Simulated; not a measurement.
Results of a calculation; reference values are marked as such.
Fr13+, 74 electrons, occupied as [Xe] 4f14 5d6 (the NIST ground configuration).

Level of theory: non-relativistic Kohn-Sham, TPSS, spin-polarised, spherical densities, point nucleus; open shells are filled with parallel spins first (spin-orbit coupling, left out, can overturn this in heavy ions); meta-GGA in the generalised Kohn-Sham scheme; relativity is left out, which matters for an element this heavy (a radial shooting solver on a logarithmic mesh with Libxc functionals).

Energy parts (eV):
part                       energy
total                  -610329.48
kinetic                 610210.11
electron-nucleus      -1433270.35
Hartree                 223339.56
exchange-correlation    -10608.79

Orbitals (lengths in bohr, moments of r in powers of bohr; <r^-3> diverges for s and p1/2):
orbital  occ.  eigenvalue (eV)      <r>       <r^4>  <r^-3>      <r^2>
1s up       1        -89673.94  0.01738   4.105e-07       -  0.0004037
1s down     1        -89673.95  0.01738   4.105e-07       -  0.0004037
2s up       1        -15524.12  0.07292  0.00006490       -   0.006229
2s down     1        -15523.28  0.07292  0.00006490       -   0.006229
2p up       3        -14990.06  0.06155  0.00004040   23600   0.004583
2p down     3        -14989.44  0.06155  0.00004040   23610   0.004583
3s up       1        -3980.163   0.1824    0.002128       -    0.03788
3s down     1        -3979.892   0.1824    0.002127       -    0.03787
3p up       3        -3723.193   0.1733    0.001860    5272    0.03468
3p down     3        -3722.892   0.1733    0.001859    5272    0.03468
3d up       5        -3245.370   0.1506    0.001205   952.4    0.02641
3d down     5        -3244.775   0.1506    0.001205   952.3    0.02641
4s up       1        -1116.557   0.3932     0.04301       -     0.1738
4s down     1        -1116.143   0.3932     0.04297       -     0.1738
4p up       3        -1000.514   0.3940     0.04497    1319     0.1758
4p down     3        -1000.005   0.3940     0.04489    1317     0.1758
4d up       5        -785.7948   0.3934     0.04872   216.2     0.1778
4d down     5        -785.0572   0.3932     0.04854   216.1     0.1776
4f up       7        -491.6299   0.3874     0.05609   53.10     0.1763
4f down     7        -490.7144   0.3868     0.05542   53.19     0.1755
5s up       1        -386.5641   0.8161      0.7551       -     0.7405
5s down     1        -381.7567   0.8145      0.7526       -     0.7383
5p up       3        -342.6970   0.8500      0.9045   308.4     0.8058
5p down     3        -337.7733   0.8490      0.9055   311.2     0.8049
5d up       5        -266.0381   0.9336       1.371   43.94     0.9789
5d down     1        -261.1134   0.9355       1.393   44.02     0.9841

The highest occupied level is 5d down at -261.11 eV. For comparison, the ionisation energy in NIST's Atomic Spectra Database is 269 eV (theoretical). In exact Kohn-Sham theory the highest level is minus the ionisation energy, but local and semilocal functionals leave it too shallow, through self-interaction and a potential that decays too fast; potentials with the right tail come closer. Summed over all electrons, <r^2> = 18.42 bohr^2, which gives a Langevin (diamagnetic) susceptibility term of -14.6 x 10^-6 cm^3/mol. The density falls to 0.001 e/bohr^3 at r = 2.13 bohr. Virial ratio -V/T = 2.00020.

The run behind this took 0.21 s of wall time on one thread (processor not recorded).
